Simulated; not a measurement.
Correlation energies from several functionals, in hartree. Species: Cs+ [Xe]; Mo [Kr] 4d5 5s1; Og [Rn] 5f14 6d10 7s2 7p6; Sb [Kr] 4d10 5s2 5p3; Te4+ [Kr] 4d10 5s2. All-electron calculation, non-relativistic Kohn-Sham, exchange-only LDA, spin-polarised, spherical densities, point nucleus. Program: a radial shooting solver on a logarithmic mesh with Libxc functionals. Every spin shell is full or empty, so the densities are truly spherical. Functionals are evaluated on that one density, not self-consistently.

| functional | Cs+ | Mo | Og | Sb | Te4+ |
|---|---|---|---|---|---|
| PW92 | -5.2382 | -3.8107 | -12.883 | -4.8305 | -4.7769 |
| PZ | -5.2389 | -3.8036 | -12.904 | -4.8274 | -4.7761 |
| Wigner | -2.8919 | -2.0703 | -6.4039 | -2.6476 | -2.5931 |
| Chachiyo | -5.1710 | -3.7550 | -12.758 | -4.7659 | -4.7172 |
| LYP | -2.7709 | -1.9968 | -6.5797 | -2.5528 | -2.5128 |
| r2SCAN | -2.9562 | -2.1020 | -7.9113 | -2.7161 | -2.6553 |
| B95 | -3.6052 | -2.5000 | -9.8514 | -3.2801 | -3.2639 |
| Tao-Mo | -2.8480 | -1.9932 | -7.7174 | -2.6053 | -2.5576 |

Run times: 5 timed runs behind this needed 0.19 to 0.33 s of wall time each (median 0.2 s), on one thread (processor not recorded).
